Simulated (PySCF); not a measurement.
The PySCF input:
```python
from pyscf import gto, scf, dft

mol = gto.M(
    atom='''
C    -1.09862696    0.00303740   -0.02301348
Cl    0.57686873   -0.00159488    0.01208396
H    -1.60478493    0.94530203   -0.03926969
H    -1.61022182   -0.93641342   -0.02807665
''',
    basis='sto-3g',
    spin=1,
    verbose=4,
)

mf = dft.UKS(mol)
mf.xc = 'bp86'
mf.kernel()
```

Question: Predict the dipole moment from BP86/STO-3G run with PySCF.

Answer: 1.21 D

Question: Give the <S^2> at the level BP86/STO-3G.

Answer: 0.753

These values belong to the state on which the SCF converged, which isn't shown to be the lowest.
